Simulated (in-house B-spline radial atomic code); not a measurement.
**KLI/ALDAx excitations of Po⁶⁺**

Method: KLI/ALDAx. Computed with an all-electron radial atomic-structure program (B-spline basis): linear response of the closed shell [Xe] 4f14 5d10 with the adiabatic LDA exchange kernel on the exchange-only KLI potential; scalar-relativistic (spin-free one-electron X2C), finite nucleus, no spin-orbit coupling, no double excitations, S, P, D and F terms only; shells from n = 3 respond. Only terms of natural parity with L up to 3 were computed.

Spin-orbit coupling is strong here, so these LS terms don't match observed levels.

Command:
```bash
python run_td.py task.json out
```
Settings (radii: box in bohr, nucleus in fm):
```
Z                        84
electrons                78
configuration            [Xe] 4f14 5d10
hamiltonian              x2c
method                   kli
box_radius               14.35
rms_radius               5.5628
intervals                101
```

Time taken, with all properties: 10 s on 1 thread of Arm Neoverse V1, with other jobs on the host.

The lowest states, in the order of their Tamm-Dancoff energies; the method's threshold (minus the highest occupied level) is 110.40 eV. Labels give the largest channel, * marks a mixed state, and oscillator strengths are full-response dipole values. Semilocal kernels can invert the small singlet-triplet splittings of Rydberg terms. Energies in eV:

```tsv
state	full response	Tamm-Dancoff	oscillator strength
5d → 6s 3D	23.596	23.620	-
5d → 6s 1D	24.859	24.902	-
5d → 6p 3P	40.07	40.10	-
5d → 6p 3F	40.45	40.47	-
5d → 6p 1F	41.13	41.13	-
5d → 6p 1P	42.24	42.34	1.17
5d → 5f 3P	?	?	-
5d → 5f 3F	58.83	58.86	-
5d → 6d 3S	59.61	59.65	-
5d → 5f 1F	60.45	60.49	-
5d → 6d 3D	60.66	60.67	-
5d → 6d 1D	?	?	-
5d → 7s 3D	64.92	64.93	-
5d → 6d 1S	64.71	65.12	-
5d → 7s 1D	65.17	65.18	-
5d → 5f 1P	66.70	67.52	5.68
```

Q: Where does 5d → 5f 3P lie?

A: At 57.83 eV in full response, 57.88 eV in Tamm-Dancoff.

Q: Where does 5d → 6d 1D lie?

A: At 61.20 eV in full response, 61.22 eV in Tamm-Dancoff.

Q: How large is the singlet-triplet splitting of 5d → 6s (D terms) in Tamm-Dancoff?

A: 1.28 eV, from the unrounded values.

Q: What polarisabilities and dispersion coefficient does the method give?

A: Dipole 2.229 bohr³, quadrupole 4.471 bohr⁵, C6 9.812 hartree·bohr⁶ for two such species.
